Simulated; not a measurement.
**Molecular dynamics of CH8B2FNOSi**

Input file:

```yaml
crystal:
  periodic: [false, false, false]
  atoms:
    - { symbol: B, position_ang: [-0.77001, -1.670566, 0.550358] }
    - { symbol: C, position_ang: [0.44703, -1.453247, -0.38745] }
    - { symbol: B, position_ang: [-0.08618, -0.595749, -1.612896] }
    - { symbol: F, position_ang: [-0.445421, -1.249438, -2.800524] }
    - { symbol: O, position_ang: [-0.395653, 0.818331, -1.385019] }
    - { symbol: Si, position_ang: [-0.332997, 2.01048, -0.104635] }
    - { symbol: "N", position_ang: [0.966865, 1.711753, 1.113578] }
    - { symbol: H, position_ang: [-1.315249, -2.793552, 0.6538] }
    - { symbol: H, position_ang: [-1.097045, -0.601397, 1.115872] }
    - { symbol: H, position_ang: [0.778374, -2.382676, -0.865102] }
    - { symbol: H, position_ang: [1.239575, -0.848643, 0.088929] }
    - { symbol: H, position_ang: [-0.217552, 3.306382, -0.761551] }
    - { symbol: H, position_ang: [-1.639798, 2.03743, 0.685262] }
    - { symbol: H, position_ang: [1.022754, 0.826522, 1.613308] }
    - { symbol: H, position_ang: [1.707829, 2.360863, 1.230169] }
basis:
  gaussian: { orbitals: "6-31G" }
hamiltonian:
  xc: pbe
md:
  timestep: 2.5
  n_steps: 40
  ensemble: nvt_langevin
  temperature: 300.0
  initial_velocities: maxwell_boltzmann
  seed: 175863
  friction: 0.001
scf:
  lower_state_search: "off"
```

Launched with:

```bash
$ dft run input.yaml --threads 2 --pin off --max-ram 3072MiB --backend cpu --events-out ev --progress --plain --runs-dir out
```

It goes on from the last frame of an earlier run, with new velocities.

Output, in part (one step line in 2, the closing report, with atoms numbered from 0):

```
md step     0: t =     0.00 fs  T =   280.0 K  F+E_penalty+E_count = -16636.74647672 eV  E_kin = 0.542892 eV  (16 SCF iters)
md step     2: t =     5.00 fs  T =   354.1 K  F+E_penalty+E_count = -16636.88410010 eV  E_kin = 0.686581 eV  (21 SCF iters)
md step     4: t =    10.00 fs  T =   260.5 K  F+E_penalty+E_count = -16636.64958483 eV  E_kin = 0.505177 eV  (19 SCF iters)
md step     6: t =    15.00 fs  T =   311.3 K  F+E_penalty+E_count = -16636.69404615 eV  E_kin = 0.603582 eV  (19 SCF iters)
md step     8: t =    20.00 fs  T =   363.2 K  F+E_penalty+E_count = -16636.81805324 eV  E_kin = 0.704196 eV  (19 SCF iters)
md step    10: t =    25.00 fs  T =   378.5 K  F+E_penalty+E_count = -16636.59138639 eV  E_kin = 0.733905 eV  (19 SCF iters)
md step    12: t =    30.00 fs  T =   370.6 K  F+E_penalty+E_count = -16636.41637239 eV  E_kin = 0.718492 eV  (20 SCF iters)
md step    14: t =    35.00 fs  T =   375.2 K  F+E_penalty+E_count = -16636.06407202 eV  E_kin = 0.727561 eV  (19 SCF iters)
md step    16: t =    40.00 fs  T =   454.0 K  F+E_penalty+E_count = -16636.44047308 eV  E_kin = 0.880305 eV  (19 SCF iters)
md step    18: t =    45.00 fs  T =   368.9 K  F+E_penalty+E_count = -16635.60168080 eV  E_kin = 0.715197 eV  (20 SCF iters)
md step    20: t =    50.00 fs  T =  1297.1 K  F+E_penalty+E_count = -16635.07716475 eV  E_kin = 2.514874 eV  (20 SCF iters)
md step    22: t =    55.00 fs  T =  3107.5 K  F+E_penalty+E_count = -16630.57123257 eV  E_kin = 6.025108 eV  (29 SCF iters)
md step    24: t =    60.00 fs  T =  2548.5 K  F+E_penalty+E_count = -16629.58840609 eV  E_kin = 4.941196 eV  (30 SCF iters)
md step    26: t =    65.00 fs  T =  2474.0 K  F+E_penalty+E_count = -16629.11090235 eV  E_kin = 4.796870 eV  (29 SCF iters)
md step    28: t =    70.00 fs  T =  2558.3 K  F+E_penalty+E_count = -16629.53958551 eV  E_kin = 4.960216 eV  (28 SCF iters)
md step    30: t =    75.00 fs  T =  2498.8 K  F+E_penalty+E_count = -16629.61207349 eV  E_kin = 4.844834 eV  (27 SCF iters)
md step    32: t =    80.00 fs  T =  2422.3 K  F+E_penalty+E_count = -16629.58423972 eV  E_kin = 4.696686 eV  (23 SCF iters)
md step    34: t =    85.00 fs  T =  2309.9 K  F+E_penalty+E_count = -16629.44745163 eV  E_kin = 4.478607 eV  (23 SCF iters)
md step    36: t =    90.00 fs  T =  2324.9 K  F+E_penalty+E_count = -16629.50951302 eV  E_kin = 4.507818 eV  (24 SCF iters)
md step    38: t =    95.00 fs  T =  2249.4 K  F+E_penalty+E_count = -16629.40027086 eV  E_kin = 4.361274 eV  (30 SCF iters)
md step    40: t =   100.00 fs  T =  2357.1 K  F+E_penalty+E_count = -16629.70916382 eV  E_kin = 4.570266 eV  (30 SCF iters)
Total energy: -16629.70921821 eV, -611.1305417476 hartree
Atom 0 at    -0.479306    -2.165358     0.469181 Å, force    -0.643489     0.372334     1.077491 eV/Å
Atom 1 at     0.589889    -1.471050    -0.393490 Å, force    -0.558660     2.074943     0.430629 eV/Å
Atom 2 at    -0.118923    -0.522143    -1.527573 Å, force     0.759470     0.790948     1.613138 eV/Å
Atom 3 at    -0.281756    -1.026559    -2.766934 Å, force    -0.248118    -0.905905    -1.292893 eV/Å
Atom 4 at    -0.440712     0.821204    -1.448409 Å, force    -0.458506     0.470079     1.415215 eV/Å
Atom 5 at    -0.483278     2.188710    -0.253499 Å, force     2.269507    -1.423023     0.581480 eV/Å
Atom 6 at     0.016082     1.597516     1.465236 Å, force    -1.614414    -0.831539    -2.331908 eV/Å
Atom 7 at    -1.001366    -3.216781     0.074428 Å, force     0.113458     0.568227     0.454549 eV/Å
Atom 8 at    -0.768013    -1.542143     1.557549 Å, force    -0.018490    -1.053120    -1.168359 eV/Å
Atom 9 at     1.141055    -2.158432    -0.978860 Å, force     1.022753    -1.131791    -0.889516 eV/Å
Atom 10 at     1.252212    -0.828306     0.260992 Å, force    -0.464796    -0.307494    -0.596231 eV/Å
Atom 11 at     0.820295     2.877878    -0.723266 Å, force    -0.525413     0.248111    -0.003848 eV/Å
Atom 12 at    -1.784932     2.880331    -0.467931 Å, force    -0.267749     0.082153     0.097753 eV/Å
Atom 13 at     0.637278     2.076966     2.097550 Å, force     0.634433     1.046093     0.612511 eV/Å
Atom 14 at    15.459781     1.139470     1.593838 Å, force     0.000014    -0.000016    -0.000012 eV/Å
Dipole moment:     0.360487     0.742438     0.408003 e Å
```

All steps were run. Fragments with unpaired electrons part while the orbitals are held closed-shell, so from then on the energies and the motion are artefacts of the method.

Parted: N7–H15 0.99 → 15.45 Å. It ends as CH7B2FNOSi + H. Pairs count as bonded within 1.25 times the sum of covalent radii (0.12 Å more for H–H).

Last frame:

```xyz
15
Properties=species:S:1:pos:R:3
B -0.479 -2.165 0.469
C 0.590 -1.471 -0.394
B -0.119 -0.522 -1.528
F -0.282 -1.027 -2.767
O -0.441 0.821 -1.448
Si -0.483 2.189 -0.254
N 0.016 1.597 1.465
H -1.001 -3.217 0.074
H -0.768 -1.542 1.558
H 1.141 -2.158 -0.979
H 1.252 -0.828 0.261
H 0.820 2.878 -0.723
H -1.785 2.880 -0.468
H 0.637 2.077 2.098
H 15.460 1.139 1.594
```

Run time: 2.7 min on 2 threads of Arm Neoverse N1, on a shared host, peak memory 0.13 GiB.
